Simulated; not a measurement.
No I, 102 electrons, occupied as [Rn] 5f13 7s2 7p1 (not the ground configuration). All-electron calculation, Dirac Kohn-Sham, PBEsol, spin-unpolarised, spherical densities, finite nucleus; open shells are shared between the two j in proportion to 2j + 1; Fermi nuclear charge, rms radius 5.9 fm (estimated from 0.836 A^(1/3) + 0.57 fm). Program: a radial shooting solver on a logarithmic mesh with Libxc functionals.

X-ray form factor f0, the Fourier transform of the density (f0(0) = 102):

sin(theta)/lambda (1/angstrom)  f0 (electrons)
0.05                                   100.271
0.1                                     96.464
0.15                                    92.028
0.2                                     87.361
0.25                                    82.597
0.3                                     77.888
0.4                                     69.185
0.5                                     61.858
0.6                                     55.859
0.8                                     46.762
1                                       40.145
1.25                                    33.881
1.5                                     28.858
2                                       21.145

The run behind this needed 0.32 s on one thread (processor not recorded).
